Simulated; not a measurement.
Q: Species: Po23+. Configuration: [Kr] 4d10 4f14 5s1. All-electron calculation, non-relativistic Kohn-Sham, PBE, spin-polarised, spherical densities, point nucleus; open shells are filled with parallel spins first (spin-orbit coupling, left out, can overturn this in heavy ions); relativity is left out, which matters for an element this heavy. Program: a radial shooting solver on a logarithmic mesh with Libxc functionals. Some entries of the table are withheld. Estimate them.

orbital  occ.  eigenvalue (eV)  <r^2> (bohr^2)  <1/r> (bohr^-1)
1s up       1        -83659.60       0.0004335            83.45
1s down     1        -83659.35       0.0004335            83.45
2s up       1        -14656.41        0.006705            19.71
2s down     1        -14656.25        0.006705            19.71
2p up       3        -14150.93        0.004936            19.75
2p down     3        -14150.76        0.004936            19.75
3s up       1        -3956.538         0.04099            7.693
3s down     1        -3956.372         0.04099            7.693
3p up       3        -3714.548         0.03757            7.652
3p down     3        -3714.377         0.03757            7.652
3d up       5        -3263.383         0.02870            7.593
3d down     5        -3263.221         0.02870            7.593
4s up       1        -1318.832          0.1885            3.436
4s down     1        -1318.395          0.1883            3.437
4p up       3        -1210.874          0.1907            3.357
4p down     3        -1210.413          0.1905            3.359
4d up       5        -1011.105          0.1930            3.200
4d down     5        -1010.608          0.1927            3.202
4f up       7        -738.3072          0.1901            2.943
4f down     7        -737.7719          0.1895            2.946
5s up       1        -620.0620          0.7041            1.716
5s down     0        -617.5513          0.7030            1.718
5p up       0        -575.9394             (1)            1.657
5p down     0        -573.4031             (2)            1.658
6s up       0        -366.8562           1.904            1.053
6s down     0        -363.5144           1.912            1.051

A: 
(1) 5p up <r^2> (bohr^2): 0.7468
(2) 5p down <r^2> (bohr^2): 0.7453

The calculation behind this needed 0.19 s of wall time on one thread (processor not recorded).
